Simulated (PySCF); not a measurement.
# Dipole moment and polarisability of `FC(F)[C@H]1[C@H]2C=C[C@@H]1C=C2`

C8H8F2.
Cartesian coordinates in Å at the PBE0-D3(BJ)/def2-SVP level; atoms count from 1:
```xyz
18
C8H8F2 angstrom
F      3.089    0.009    0.565
C      1.912   -0.583    0.888
F      2.121   -1.923    0.924
C      0.895   -0.271   -0.178
C     -0.557   -0.753    0.075
C     -0.922    0.175    1.241
C     -0.322    1.347    1.011
C      0.447    1.207   -0.310
C     -0.596    1.010   -1.418
C     -1.196   -0.162   -1.188
H      1.627   -0.252    1.899
H      1.299   -0.665   -1.124
H     -0.706   -1.828    0.240
H     -1.597   -0.086    2.057
H     -0.393    2.264    1.595
H      1.228    1.952   -0.502
H     -0.818    1.740   -2.197
H     -2.024   -0.614   -1.734
```

Level: PBE0/def2-SVPD (PySCF), static field, nuclei fixed, core orbitals frozen in the response. The polarisability tensor in these axes (au):

```
x   83.01  3.12  2.45
y    3.12 86.11 -2.28
z    2.45 -2.28 82.88
```

Problem. Diagonalise the tensor; give its mean and Δα, where Δα² is half the sum of the squared differences of the eigenvalues.

Solution. Principal values 78.56, 85.29 and 88.15 au; mean 84.00 au = 12.45 Å³ = 13.85 × 10⁻⁴⁰ C²·m²/J; Δα = 8.53 au (10 % of the mean).

Problem. What is the dipole moment, and where does it point?

Solution. (-2.24, 1.12, -0.05) D, 2.50 D in size, pointing from the negative to the positive side. Measured along this direction, the outermost atoms are F3 and F1 at the negative end and H18 and H17 at the positive end.

Problem. Find the Langevin capture rate constant for H3O+ (19.018 u) meeting this molecule (142.059 u), k = 2.342 × 10⁻⁹ cm³/s × √(α in Å³ / reduced mass in u).

Solution. The reduced mass is 16.77 u, so k = 2.02 × 10⁻⁹ cm³/s. The formula leaves out the permanent dipole, which adds to the capture rate.

Problem. How large is μ²/3kT at 250 K beside α?

Solution. In Gaussian units μ²/3kT = 60.54 Å³ against 12.45 Å³, a ratio of 4.86; the Debye molar polarisation (4π/3)N_A(α + μ²/3kT) is 184.1 cm³/mol, leaving out the vibrational part.

Problem. Refractivity n − 1 of an ideal gas of it at 273.15 K and 1 atm, from the electronic α?

Solution. N = p/kT = 2.6868 × 10¹⁹ cm⁻³, so n − 1 = 2π × N × 12.45 × 10⁻²⁴ cm³ = 2101 × 10⁻⁶ at long wavelengths.

Problem. What molar refraction does this α imply?

Solution. Lorentz–Lorenz: R = (4π/3)N_A α = 2.5225 cm³/(mol·Å³) × 12.45 Å³ = 31.4 cm³/mol, in the limit of long wavelengths.

One conformer (not necessarily the lowest) at the PBE0-D3(BJ)/def2-SVP geometry, without solvent, vibrations or thermal averaging.

Timing: the TDDFT PBE0/def2-SVPD run behind this (18 atoms in its input) needed 75 s of wall time on one thread of Arm Neoverse V1, with a peak memory of 1.1 GiB. The host was shared with other jobs.
